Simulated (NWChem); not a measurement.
|  | SMILES | formula | geometry optimised at |
|---|---|---|---|
| A | [Ba]([F])[Cl] | BaClF | PBE0/def2-SVP |
| B | [Pb]([OH])[OH] | PbH2O2, singlet | PBE0/def2-SVP |
| C | CN[SiH2]C | C2H9NSi | B3LYP/6-31G* (spherical d) |
| D | C[Si]O | CH4OSi, singlet | PBE-D3(BJ)/def2-SVP |

Problem. Rank by dipole moment, lowest first, as NWChem gives it at LRC-wPBEh/def2-SVP; def2 core potentials past Kr. Flexible species stand in one conformer each, which need not be the lowest.

Solution. D (0.46 D), C (0.92 D), B (3.47 D), A (7.68 D)
